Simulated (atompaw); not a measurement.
# How hard is this europium (Eu) PAW (atompaw) potential?

* Element: Eu (Z = 63)
* Generator: atompaw 4.2.0.5
* Type: PAW
* Functional: PBEsol
* Relativity: scalar-relativistic
* Frozen core: [Kr] 4d10
* Valence charge: 17
* Reference configuration: 4f6 5s2 5p6 5d1 6s2 6p0
* Partial waves: 5s (bound): rc 2.55 bohr; 6s (bound): rc 1.95 bohr; 5p (bound): rc 1.85 bohr; 6p (bound, empty): rc 2.85 bohr; 5d (bound): rc 2.80 bohr; 5d channel at 0.2 Ry: rc 2.80 bohr; 4f (bound): rc 1.10 bohr; 4f channel at -0.25 Ry: rc 1.10 bohr
* Local potential: bessel scheme, radius 2.05 bohr
* Core correction: smooth core density matched at 2.30 bohr
* Augmentation charge: besselshape compensation charge, radius 2.26 bohr; PAW radius 2.85 bohr; waves and projectors: custom polynom vanderbiltortho

The pseudo-atom Hamiltonian at the reference potential is diagonalised in spherical Bessel functions j_l(qr) that vanish at 20 bohr, with q² up to the cutoff. All-electron valence levels (Ry): 5s -3.5462, 6s -0.3001, 5p -1.9583, 6p -0.0968, 5d -0.1955, 4f -0.6174.

Question: How do the lowest levels (Ry) of each channel move with the cutoff, and are there ghosts?

Answer:

```tsv
cutoff (Ry)	s #1	s #2	p #1	p #2	d #1	f #1	Σ f·Δε (mRy)
8	-3.5447	-0.2971	-1.7064	-0.0963	-0.1867	0.0969	5814.7
21	-3.5461	-0.3001	-1.9579	-0.0967	-0.1955	0.0969	4288.0
50	-3.5462	-0.3001	-1.9583	-0.0968	-0.1955	0.0964	4282.2
90	-3.5462	-0.3001	-1.9583	-0.0968	-0.1955	-0.5995	107.3
180	-3.5462	-0.3001	-1.9583	-0.0968	-0.1955	-0.6167	4.0
350	-3.5462	-0.3001	-1.9583	-0.0968	-0.1955	-0.6173	0.1
400	-3.5462	-0.3001	-1.9583	-0.0968	-0.1955	-0.6173	0.0
```

Result: no extra level below or beside the all-electron valence levels (s, p, d, f tested); 10 mRy is reached at 160 Ry and 1 mRy at 260 Ry.

Cost: the atompaw run behind this took 23 s on one thread (processor not recorded).
